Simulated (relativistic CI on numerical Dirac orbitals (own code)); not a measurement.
# Level scheme of Md XXV

These numbers are calculated, not measured: Dirac-Coulomb-Breit CI, orbitals from a KLI potential per configuration, model QED, unscaled Slater integrals (own radial code, finite nucleus).

Configurations in the expansion (outside the closed core [Kr] 4d10 4f14): 5s2 5p6 5d9, 5s2 5p6 5d8 5f, 5s2 5p5 5d10, 5s2 5p6 5d8 6s, 5s2 5p6 5d8 5g, 5s 5p6 5d10, 5s2 5p5 5d9 5f, 5s2 5p6 5d8 6p, 5s2 5p6 5d7 5f 6s, 5s2 5p6 5d7 6s 6p, 5s2 5p5 5d9 5g, 5s2 5p6 5d8 6d, 5s 5p6 5d9 5f, 5s2 5p5 5d9 6s, 5s2 5p6 5d7 6s2, 5s2 5p6 5d6 5f 6s2, 5s2 5p6 5d6 5g 6s2, 5s2 5p5 5d7 5f 6s2. Double excitations out of closed p, d and f shells are left out; levels of such configurations are missing from the list, as are those of other unlisted configurations, and high levels can miss mixing partners.

The lowest level is 5s2 5p6 5d9 2D_5/2, with 100 % of that term; Hund's rules for 5s2 5p6 5d9 give 2D with J = 5/2, in agreement.

| No. | Configuration | Term | J | E (eV) | % | Next component (%) | Landé g |
| --- | --- | --- | --- | --- | --- | --- | --- |
| 1 | 5s2 5p6 5d9 | 2D | 5/2 | 0.000 | 100 |  | 1.198 |
| 2 | 5s2 5p6 5d9 | 2D | 3/2 | 18.507 | 100 |  | 0.797 |
| 3 | 5s2 5p5 5d10 | 2P° | 3/2 | 144.853 | 67 | 22 5s2 5p6 5d8 5f 2P° | 1.370 |
| 4 | 5d8(3F) 5f | 4F° | 5/2 | 148.719 | 29 | 27 4D° | 1.149 |
| 5 | 5d8(3F) 5f | 4F° | 7/2 | 149.581 | 48 | 18 4D° | 1.196 |
| 6 | 5d8(3F) 5f | 4D° | 3/2 | 150.472 | 26 | 24 4P° | 1.329 |
| 7 | 5d8(3F) 6s | 4F | 9/2 | 150.537 | 88 | 12 2G | 1.304 |
| 8 | 5d8(3F) 5f | 2I° | 13/2 | 151.531 | 40 | 36 4I° | 1.078 |
| 9 | 5d8(3F) 5f | 4G° | 9/2 | 151.642 | 36 | 34 4F° | 1.175 |
| 10 | 5d8(1D) 5f | 2F° | 5/2 | 151.754 | 37 | 20 4D° | 1.132 |
| 11 | 5d8(3F) 6s | 2F | 7/2 | 152.393 | 58 | 27 4F | 1.130 |
| 12 | 5d8(3F) 5f | 4H° | 11/2 | 152.696 | 42 | 22 4G° | 1.124 |
| 13 | 5d8(1D) 6s | 2D | 5/2 | 153.395 | 47 | 45 4P | 1.357 |
| 14 | 5d8(3F) 5f | 4D° | 7/2 | 153.819 | 28 | 25 2G° | 1.153 |
| 15 | 5d8(3F) 5f | 4I° | 15/2 | 153.878 | 85 | 15 2K° | 1.178 |
| 16 | 5d8(1D) 6s | 2D | 3/2 | 154.260 | 51 | 30 2P | 0.991 |
| 17 | 5d8(1G) 5f | 2P° | 1/2 | 154.321 | 45 | 29 2S° | 1.264 |
| 18 | 5d8(1D) 5f | 2D° | 3/2 | 154.330 | 49 | 18 4F° | 0.950 |
| 19 | 5d8(3F) 5f | 2G° | 9/2 | 154.753 | 49 | 23 4F° | 1.107 |
| 20 | 5d8(3F) 5f | 4H° | 13/2 | 155.242 | 69 | 28 2I° | 1.178 |
| 21 | 5d8(1D) 5f | 2H° | 9/2 | 155.788 | 29 | 26 2G° | 1.043 |
| 22 | 5d8(1D) 5f | 2P° | 1/2 | 156.430 | 51 | 44 4D° | 0.451 |
| 23 | 5d8(3F) 5f | 2F° | 7/2 | 156.910 | 42 | 30 2G° | 1.066 |
| 24 | 5d8(1D) 5f | 2H° | 11/2 | 157.187 | 46 | 41 4G° | 1.145 |
| 25 | 5d8(1S) 6s | 2S | 1/2 | 159.074 | 47 | 40 4P | 2.089 |
| 26 | 5d8(1S) 5f | 2F° | 5/2 | 159.146 | 33 | 28 2D° | 1.094 |
| 27 | 5d8(1D) 5f | 2G° | 9/2 | 159.485 | 43 | 34 4F° | 1.134 |
| 28 | 5d8(3F) 5f | 4G° | 11/2 | 160.850 | 48 | 41 2H° | 1.158 |
| 29 | 5d8(1D) 5f | 2P° | 3/2 | 161.115 | 25 | 20 4P° | 1.337 |
| 30 | 5d8(1D) 5f | 2P° | 3/2 | 162.039 | 32 | 32 2D° | 1.197 |
| 31 | 5d8(1S) 5f | 2F° | 5/2 | 162.275 | 37 | 26 4G° | 0.939 |
| 32 | 5d8(3F) 5f | 4G° | 7/2 | 162.968 | 38 | 23 2G° | 1.056 |
| 33 | 5d8(3F) 5f | 4F° | 5/2 | 163.623 | 29 | 19 2F° | 1.098 |
| 34 | 5d8(1S) 5f | 2F° | 7/2 | 165.484 | 43 | 27 4D° | 1.158 |
| 35 | 5d8(3P) 5f | 4F° | 3/2 | 165.946 | 78 | 15 2D° | 0.517 |
| 36 | 5d8(3F) 5f | 4D° | 1/2 | 167.609 | 48 | 27 4P° | 1.098 |
| 37 | 5d8(3P) 5f | 4F° | 5/2 | 168.011 | 39 | 23 4G° | 0.913 |
| 38 | 5d8(3F) 6s | 4F | 7/2 | 168.856 | 72 | 27 2F | 1.205 |
| 39 | 5d8(3F) 6s | 4F | 5/2 | 169.107 | 72 | 22 2F | 1.022 |
| 40 | 5d8(3F) 5f | 4I° | 11/2 | 169.210 | 62 | 23 2I° | 0.975 |
| 41 | 5d8(3F) 5f | 4D° | 3/2 | 169.218 | 41 | 29 2P° | 1.113 |
| 42 | 5d8(3F) 5f | 4H° | 9/2 | 169.460 | 41 | 36 2G° | 1.039 |
| 43 | 5d8(3F) 5f | 4H° | 7/2 | 169.952 | 30 | 20 4G° | 0.946 |
| 44 | 5d8(1G) 5f | 2K° | 13/2 | 170.944 | 76 | 18 4I° | 0.971 |
| 45 | 5d8(3P) 6s | 4P | 3/2 | 171.399 | 68 | 19 4F | 1.381 |

Energies count from the lowest computed level; ° marks odd parity. Percentages are summed over parent terms; the parents shown are those of the largest component, closed shells are left out there.

The mean weight of the leading LS term, summed over parents, in these 45 levels is 50 %, and that of the leading jj configuration (from the same eigenvectors) 88 %, so jj coupling describes them better and the LS labels are nominal.

At this charge energies of transitions that change n are usually good to better than 1 %, and those within a shell (Δn = 0) to a few per cent.

LS names give the leading component of a level, which can be under half, so a name can repeat, a term be missing and a line seem to break the LS rules.

Run time: the run behind this needed 2.8 s of wall time on one thread of Arm Neoverse V2. The host was shared with other jobs.
